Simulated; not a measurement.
input.yaml

```yaml
crystal:
  periodic: [false, false, false]
  atoms:
    - { symbol: Ga, position_ang: [0.0, 0.0, 0.0] }
    - { symbol: Cl, position_ang: [0.0, 0.0, 2.49] }
    - { symbol: H, position_ang: [1.3596, 0.0, -0.785] }
    - { symbol: H, position_ang: [-1.3596, 0.0, -0.785] }
    - { symbol: F, position_ang: [0.0, 0.0, 4.29] }
magnetization:
  spin_polarized: true
  initial_magnetization: 1
basis:
  gaussian: { orbitals: def2-SVP }
hamiltonian:
  xc: pbe
relax:
  f_tol: 0.15
  max_steps: 25
  restrain:
    - { distance: [1, 4], at: 2.7, k: 30.0 }
    - { distance: [0, 1], at: 2.24, k: 30.0 }
```

Run as:

```bash
$ dft run input.yaml --threads 2 --pin off --max-ram 3072MiB --backend cpu --events-out ev --progress --plain --runs-dir out
```

Hardware: 2 threads of Arm Neoverse V1, with other jobs on the host.

Task: Roughly how long does this run take, and how much memory?

Result: 23 s, with a peak of 0.17 GiB, for 4 ionic steps.
